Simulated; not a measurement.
# Four-centre ligand exchange

Start structure (CH₇GaO, closed shell), relaxed at PBE0-D4/def2-TZVP:

Ga1  (-0.905, 1.014, 0.251)
O2  (0.353, -0.016, 0.983)
C3  (0.488, -1.383, 0.706)
H4  (-1.938, 0.287, -0.674)
H5  (-0.835, 2.505, 0.687)
H6  (0.898, 1.524, -1.700)
H7  (0.327, 1.378, -2.163)
H8  (1.444, -1.576, 0.204)
H9  (0.480, -1.956, 1.641)
H10  (-0.313, -1.777, 0.065)
(Å)

The step: CH₅GaO ([CH3][O][GaH2]) + H₂ → CH₄O ([CH3][OH]) + GaH₃ (still joined by a long Ga–O bond); bonds formed: Ga1–H7, O2–H6; bonds broken: H6–H7; bonds weakened to dative contacts: Ga1–O2. Basis: def2-TZVPP and def2-QZVPP; cores frozen in the correlated methods. Filled d shells of the heavier atoms are correlated. The def2 sets are not built for correlating such inner shells, so the correlated values are less sure here. Extrapolation: Hartree–Fock as exp(−7.88 √X), correlation as X^−2.97. Energies below are by CCSD(T) at an estimated basis limit (MP2 extrapolated from triple and quadruple zeta, plus CCSD(T) − MP2 in triple zeta).

Question: What are the electronic barrier and the energy of the step, from the start structure to the end structure? (An estimate is asked for; the value comes from the calculation.)

Answer: Computed: Barrier 22.15 kcal/mol; step energy -3.72 kcal/mol (downhill); reverse barrier, their difference, 25.87 kcal/mol. Barrier and step energy count from the start structure, the reverse barrier from the end structure.

The saddle point: One imaginary mode of 1182i cm⁻¹.
```
  pair  start (Å)  saddle (Å)  end (Å)
Ga1–H7       2.73        1.85     1.58
 O2–H6       3.14        1.32     0.96
Ga1–O2       1.78        1.96     2.15
 H6–H7       0.75        0.98     2.83
```

Zero-point energy (harmonic, PBE0-D4): ZPE is 42.00 kcal/mol at the start and 43.43 kcal/mol at the saddle, so the barrier goes from 22.15 to 23.57 kcal/mol.

No T1 diagnostic of these runs exceeds 0.015.

Labels in which every atom is bracketed show which atoms are joined, not bond orders.

For scale, one of the runs: CCSD(T)/def2-TZVPP, 208 basis functions, launched by `dft run in.yaml --threads 4 --pin off --events-out ev --progress --plain --max-ram 9574MiB`. Time: 65 s of wall clock on 4 CPU threads of an Arm Neoverse V2; the host was shared. Peak host memory: 2.8 GiB.
